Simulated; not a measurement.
All-electron atom: Cr I in [Ar] 3d5.5 4s0.5 (fractional occupations, a model configuration). Calculated with a radial shooting solver on a logarithmic mesh with Libxc functionals: scalar-relativistic Kohn-Sham, PBEsol, spin-unpolarised, spherical densities, finite nucleus; Fermi nuclear charge, rms radius 3.6452 fm.

Unscreened Slater integrals over Kohn-Sham orbitals (cm^-1).

| integral | value |
|---|---|
| F0(3d,3d) | 132170 |
| F2(3d,3d) | 56151 |
| F4(3d,3d) | 34117 |
| F0(3d,4s) | 70289 |
| G2(3d,4s) | 12865 |
| F0(3d,3p) | 160900 |
| F2(3d,3p) | 70889 |
| G1(3d,3p) | 87503 |
| G3(3d,3p) | 51961 |
| F0(3d,3s) | 165040 |
| G2(3d,3s) | 64968 |
| F0(4s,4s) | 56725 |
| F0(4s,3p) | 74518 |
| G1(4s,3p) | 3630.2 |
| F0(4s,3s) | 74839 |
| G0(4s,3s) | 2516.6 |
| F0(3p,3p) | 204890 |
| F2(3p,3p) | 102110 |
| F0(3p,3s) | 211500 |
| G1(3p,3s) | 139950 |
| F0(3s,3s) | 218810 |

Derived for the open shells (J is the average intra-shell exchange parameter used in DFT+U). 3d: Racah B = F2/49 - 5 F4/441 = 759.1 cm^-1, C = 35 F4/441 = 2708 cm^-1, C/B = 3.57, F4/F2 = 0.608, J = (F2 + F4)/14 = 6448 cm^-1.

The calculation behind this took 0.14 s of wall time on one thread (processor not recorded).
